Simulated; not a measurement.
Po4+, 80 electrons, occupied as [Hg].

Method: Dirac Kohn-Sham, Wu-Cohen GGA, spin-unpolarised, spherical densities, finite nucleus; Fermi nuclear charge, rms radius 5.5628 fm; computed with a radial shooting solver on a logarithmic mesh with Libxc functionals.

Energy parts (hartree):
total: -22235.7744
kinetic: 26090.2805
electron-nucleus: -56324.9133
Hartree: 8403.2543
exchange-correlation: -404.3959

Orbitals (lengths in bohr, moments of r in powers of bohr):
orbital	occ.	eigenvalue (hartree)	<r>	<r^4>	<1/r>
1s1/2	2	-3420.226	0.01554	3.140e-07	105.1
2s1/2	2	-618.0095	0.06469	0.00004451	26.11
2p1/2	2	-594.4939	0.05291	0.00002605	26.08
2p3/2	4	-504.2258	0.06208	0.00004325	20.52
3s1/2	2	-151.1111	0.1682	0.001600	9.567
3p1/2	2	-140.3858	0.1587	0.001379	9.483
3p3/2	4	-120.1068	0.1754	0.002000	8.026
3d3/2	4	-102.4422	0.1521	0.001301	7.927
3d5/2	6	-98.15908	0.1571	0.001452	7.608
4s1/2	2	-36.28904	0.3700	0.03448	4.074
4p1/2	2	-31.58863	0.3704	0.03605	3.966
4p3/2	4	-26.55557	0.4053	0.05126	3.462
4d3/2	4	-18.88702	0.4079	0.05787	3.269
4d5/2	6	-17.94776	0.4189	0.06416	3.157
4f5/2	6	-7.97354	0.4260	0.08899	2.837
4f7/2	8	-7.75373	0.4320	0.09402	2.794
5s1/2	2	-7.79203	0.8096	0.7693	1.721
5p1/2	2	-6.13239	0.8583	1.006	1.602
5p3/2	4	-5.13028	0.9451	1.483	1.417
5d3/2	4	-2.77722	1.137	3.475	1.156
5d5/2	6	-2.64750	1.172	3.939	1.116
5f5/2	0	-0.75409	2.533	100.5	0.4998
5f7/2	0	-0.74943	2.560	104.1	0.4931
6s1/2	2	-1.98150	1.880	21.98	0.6913
6p1/2	0	-1.55866	2.118	36.10	0.6079
6p3/2	0	-1.40557	2.312	50.74	0.5514
6d3/2	0	-0.88664	3.069	159.0	0.4141
6d5/2	0	-0.86898	3.132	171.9	0.4059
7s1/2	0	-0.85102	3.777	339.0	0.3430

The highest occupied level is 6s1/2 at -53.919 eV. The density falls to 0.001 e/bohr^3 at r = 3.27 bohr. Summed over all electrons, <r^2> = 37.38 bohr^2, which gives a Langevin (diamagnetic) susceptibility term of -29.6 x 10^-6 cm^3/mol. The electron density at the nucleus is 3.214e+06 e/bohr^3. For comparison, the ionisation energy in NIST's Atomic Spectra Database is 57 eV (theoretical). In exact Kohn-Sham theory the highest level is minus the ionisation energy, but local and semilocal functionals leave it too shallow, through self-interaction and a potential that decays too fast; potentials with the right tail come closer.

Run on one thread of a shared host, so times are rough (Arm Neoverse V2): 0.17 s of CPU time, 0.17 s wall, 14 iterations on 2266 mesh points.
